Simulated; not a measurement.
A nudged elastic band was laid between two geometries of H2O2Zn + H4Si (10 atoms, charge 0, multiplicity 1).

The calculation used an electronic-structure code, RKS revPBE-D4/def2-SVP.

- movable images: 5
- climbing image: yes
- spring: 5.0 eV/Å²
- optimiser: quadratic models (default)
- start path: through a guess of the saddle point
- force threshold: 0.03 eV/Å
- iteration limit: 60
- end points: relaxed

First end point:

```xyz
10
Properties=species:S:1:pos:R:3
Zn -0.440 -0.229 0.505
O -1.364 0.063 2.012
H -2.270 0.364 1.811
O 0.579 -0.437 -0.977
H 0.548 -1.354 -1.309
Si 2.882 -0.596 0.848
H 2.545 -2.002 0.446
H 3.298 0.260 -0.306
H 4.020 -0.664 1.838
H 1.719 0.018 1.595
```

Last end point:

```xyz
10
Properties=species:S:1:pos:R:3
Zn 0.932 -0.450 0.249
O -0.510 0.139 1.859
H -1.083 0.089 1.028
O -0.757 -0.473 -0.547
H -0.863 -0.225 -1.481
Si 3.234 -0.709 0.662
H 3.577 -2.127 1.057
H 4.082 -0.386 -0.546
H 3.722 0.179 1.782
H -0.815 -0.615 2.400
```

Task: Which bonds break or form, and what moves?

Result: Bonds broken: Si6–H10. Bonds formed: Zn1–Si6, O2–H10. H2O2Zn + H4Si becomes H6O2SiZn.

Task: Give the energies along the band, and the barrier.

Result: The run converged. The highest image is number 3 of 0 to 6, 100.7 kJ/mol above the first end and 163.1 kJ/mol above the last; the last end lies 62.3 kJ/mol below the first. Neighbouring images differ by up to 1.3 eV, so the band resolves the path poorly. A vibrational analysis at the climbing image gives one clearly imaginary mode, 1132i cm⁻¹: a first-order saddle point. The orbitals stay closed-shell, which can raise the energy where a bond breaks towards radicals; this wasn't checked here.

| image | path coordinate (Å) | energy (kJ/mol) | Si6–H10 (Å) | Zn1–Si6 (Å) | O2–H10 (Å) |
| --- | --- | --- | --- | --- | --- |
| 0 | 0.00 | 0.0 | 1.51 | 3.36 | 3.11 |
| 1 | 1.60 | 0.9 | 1.52 | 3.36 | 3.08 |
| 2 | 3.20 | 10.1 | 1.51 | 3.45 | 2.64 |
| 3 | 4.80 | 100.7 | 1.83 | 2.80 | 1.34 |
| 4 | 6.26 | -22.3 | 2.85 | 2.37 | 0.98 |
| 5 | 7.71 | -45.4 | 3.61 | 2.35 | 0.98 |
| 6 | 9.17 | -62.3 | 4.41 | 2.35 | 0.98 |

Task: What is the geometry of the highest image?

Result: 
```xyz
10
Properties=species:S:1:pos:R:3
Zn 0.084 -0.187 -0.029
O -0.383 0.309 1.797
H -1.005 -0.302 2.246
O -0.316 -0.419 -1.774
H 0.490 -0.675 -2.263
Si 2.531 -0.679 1.243
H 2.791 -2.137 1.535
H 3.016 -0.459 -0.181
H 3.450 0.154 2.104
H 0.860 -0.181 1.783
```

The band took 19 iterations and about 6 core-minutes.

Time of the run: 3.3 min on 2 threads of Arm Neoverse V2, on a shared host, peak memory 0.15 GiB.
